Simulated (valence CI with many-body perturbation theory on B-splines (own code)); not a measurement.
## Level structure of Rn⁵³⁺

Computed by relativistic CI+MBPT: five valence electrons over a frozen Dirac-Fock core [Ar] 3d10, radial functions for each j: 11 s, 11 p, 10 d, 8 f, 5 g, 2 h, with the one-electron correlation potential Σ1, the two-electron term Σ2, the three-electron term Σ3, Breit, model QED; selected CI, second order for the rest, scaled by the run's own slope (own B-spline code, finite nucleus).

No measured spectrum was set against this ion. As an estimate, large intervals hold to a few tenths of a per cent, small ones and those within an open d or f shell to about a per cent. Among the levels kept, up to 2100 cm⁻¹ of a level comes from second order outside the variational space, and about a tenth of that is noise between levels of different J, which matters for small intervals.

Levels 91 to 135 of 170, with energies above the lowest level, (4s^2 4p1/2^2 4p3/2) J=3/2. "Leading %" is the weight of the configuration and term that name the level; weights of strongly mixed levels are sums over their largest components and can fall short, so below about 35 % the name and the second component can differ from the true leading terms, or belong to a minority configuration. In the jj column 3d3/2^4 stands for four electrons in 3d with j = 3/2.

| No. | Configuration | Term | J | E (eV) | Leading % | Leading jj | g |
| --- | --- | --- | --- | --- | --- | --- | --- |
| 91 | 4s.4p2.4d2 | 4F | 3/2 | 731.70 | 42 | 4s 4p1/2^2 4d3/2^2 (96 %) | 0.458 |
| 92 | 4s.4p3.4d | 6D° | 3/2 | 734.17 | 33 | 4s 4p1/2 4p3/2^2 4d3/2 (88 %) | 1.288 |
| 93 | 4s.4p3.4d | 6D° | 1/2 | 734.55 | 44 | 4s 4p1/2 4p3/2^2 4d3/2 (95 %) | 2.118 |
| 94 | 4s.4p3.4d | 4F° | 5/2 | 736.16 | 36 | 4s 4p1/2 4p3/2^2 4d3/2 (92 %) | 1.228 |
| 95 | 4s.4p2.4d2 | 4F | 5/2 | 738.21 | 24 | 4s 4p1/2^2 4d3/2^2 (95 %) | 1.065 |
| 96 | 4s.4p3.4d | 4G° | 7/2 | 743.87 | 30 | 4s 4p1/2 4p3/2^2 4d3/2 (91 %) | 1.196 |
| 97 | 4s.4p2.4d2 | 4P | 1/2 | 747.11 | 45 | 4s 4p1/2^2 4d3/2^2 (95 %) | 2.338 |
| 98 | 4s.4p3.4d | 2G° | 9/2 | 753.39 | 41 | 4s 4p1/2 4p3/2^2 4d3/2 (92 %) | 1.158 |
| 99 | 4s.4p3.4d | 4F° | 3/2 | 755.77 | 49 | 4s 4p1/2 4p3/2^2 4d3/2 (92 %) | 0.740 |
| 100 | 4s.4p3.4d | 4P° | 5/2 | 761.41 | 30 | 4s 4p1/2 4p3/2^2 4d3/2 (91 %) | 1.357 |
| 101 | 4s.4p3.4d | 4D° | 1/2 | 762.58 | 65 | 4s 4p1/2 4p3/2^2 4d3/2 (87 %) | 0.562 |
| 102 | 4s.4p3.4d | 4D° | 7/2 | 763.46 | 35 | 4s 4p1/2 4p3/2^2 4d3/2 (86 %) | 1.236 |
| 103 | 4s.4p3.4d | 4P° | 3/2 | 764.69 | 34 | 4s 4p1/2 4p3/2^2 4d3/2 (94 %) | 1.509 |
| 104 | 4s.4p3.4d | 4F° | 3/2 | 769.02 | 32 | 4s 4p1/2 4p3/2^2 4d3/2 (95 %) | 0.888 |
| 105 | 4s.4p3.4d | 2F° | 5/2 | 769.67 | 26 | 4s 4p1/2 4p3/2^2 4d3/2 (93 %) | 1.067 |
| 106 | 4s.4p3.4d | 2F° | 5/2 | 771.43 | 29 | 4s 4p1/2 4p3/2^2 4d3/2 (94 %) | 1.008 |
| 107 | 4s.4p3.4d | 2G° | 7/2 | 772.05 | 57 | 4s 4p1/2 4p3/2^2 4d3/2 (89 %) | 1.053 |
| 108 | 4s.4p3.4d | 6D° | 9/2 | 777.50 | 44 | 4s 4p1/2 4p3/2^2 4d5/2 (97 %) | 1.366 |
| 109 | 4s.4p3.4d | 4D° | 7/2 | 781.08 | 47 | 4s 4p1/2 4p3/2^2 4d5/2 (88 %) | 1.343 |
| 110 | 4s.4p2.4d2 | 4F | 7/2 | 781.80 | 25 | 4s 4p1/2^2 4d3/2 4d5/2 (88 %) | 1.207 |
| 111 | 4s.4p3.4d | 2P° | 1/2 | 781.98 | 45 | 4s 4p1/2 4p3/2^2 4d3/2 (87 %) | 0.945 |
| 112 | 4s.4p3.4d | 2P° | 3/2 | 783.64 | 28 | 4s 4p1/2 4p3/2^2 4d3/2 (85 %) | 1.303 |
| 113 | 4s.4p2.4d2 | 4F | 5/2 | 784.27 | 19 | 4s 4p1/2^2 4d3/2 4d5/2 (89 %) | 1.218 |
| 114 | 4s.4p2.4d2 | 4P | 3/2 | 787.47 | 27 | 4s 4p1/2^2 4d3/2 4d5/2 (95 %) | 1.560 |
| 115 | 4s.4p2.4d2 | 2G | 9/2 | 787.58 | 18 | 4s 4p1/2^2 4d3/2 4d5/2 (77 %) | 1.169 |
| 116 | 4s.4p3.4d | 2F° | 5/2 | 787.99 | 31 | 4s 4p1/2 4p3/2^2 4d3/2 (84 %) | 1.046 |
| 117 | 4s.4p3.4d | 4D° | 1/2 | 788.79 | 37 | 4s 4p1/2 4p3/2^2 4d3/2 (85 %) | 0.739 |
| 118 | 4s.4p4 | 4P | 1/2 | 789.50 | 36 | 4s 4p3/2^4 (96 %) | 1.866 |
| 119 | 4s.4p3.4d | 2D° | 3/2 | 790.55 | 23 | 4s 4p1/2 4p3/2^2 4d3/2 (80 %) | 1.095 |
| 120 | 4s.4p3.4d | 4G° | 11/2 | 790.63 | 97 | 4s 4p1/2 4p3/2^2 4d5/2 (97 %) | 1.263 |
| 121 | 4s.4p3.4d | 4F° | 9/2 | 792.19 | 57 | 4s 4p1/2 4p3/2^2 4d5/2 (94 %) | 1.247 |
| 122 | 4s.4p2.4d2 | 4H | 7/2 | 793.37 | 20 | 4s 4p1/2^2 4d3/2 4d5/2 (80 %) | 0.939 |
| 123 | 4s.4p3.4d | 4D° | 1/2 | 794.15 | 30 | 4s 4p1/2 4p3/2^2 4d5/2 (86 %) | 1.243 |
| 124 | 4s.4p2.4d2 | 2F | 5/2 | 795.89 | 25 | 4s 4p1/2^2 4d3/2 4d5/2 (91 %) | 1.069 |
| 125 | 4s.4p2.4d2 | 4F | 3/2 | 796.96 | 19 | 4s 4p1/2^2 4d3/2 4d5/2 (80 %) | 1.048 |
| 126 | 4s.4p3.4d | 4D° | 5/2 | 800.22 | 40 | 4s 4p1/2 4p3/2^2 4d5/2 (92 %) | 1.339 |
| 127 | 4s.4p2.4d2 | 2P | 1/2 | 802.94 | 34 | 4s 4p1/2^2 4d3/2 4d5/2 (93 %) | 1.214 |
| 128 | 4s.4p3.4d | 2D° | 3/2 | 804.22 | 29 | 4s 4p1/2 4p3/2^2 4d5/2 (94 %) | 1.210 |
| 129 | 4s.4p3.4d | 2P° | 1/2 | 804.81 | 44 | 4s 4p1/2 4p3/2^2 4d5/2 (79 %) | 1.342 |
| 130 | 4s.4p3.4f | 4F | 7/2 | 805.88 | 26 | 4s 4p1/2^2 4p3/2 4f5/2 (86 %) | 1.144 |
| 131 | 4s.4p3.4d | 2F° | 7/2 | 806.27 | 48 | 4s 4p1/2 4p3/2^2 4d5/2 (92 %) | 1.135 |
| 132 | 4s.4p3.4f | 4F | 5/2 | 806.88 | 26 | 4s 4p1/2^2 4p3/2 4f5/2 (89 %) | 1.060 |
| 133 | 4s.4p3.4d | 4D° | 5/2 | 807.43 | 34 | 4s 4p1/2 4p3/2^2 4d5/2 (91 %) | 1.292 |
| 134 | 4s.4p3.4f | 4D | 3/2 | 809.44 | 31 | 4s 4p1/2^2 4p3/2 4f5/2 (86 %) | 0.984 |
| 135 | 4s.4p3.4f | 4D | 1/2 | 809.89 | 55 | 4s 4p1/2^2 4p3/2 4f5/2 (97 %) | -0.069 |

Where two levels of one J and parity lie close, their mixing, g and order are uncertain.

Cost: the calculation behind this took 7.1 min on one thread of Intel Xeon Platinum 8259CL (Skylake/Cascade Lake). The host was shared with other jobs, which can slow a run.
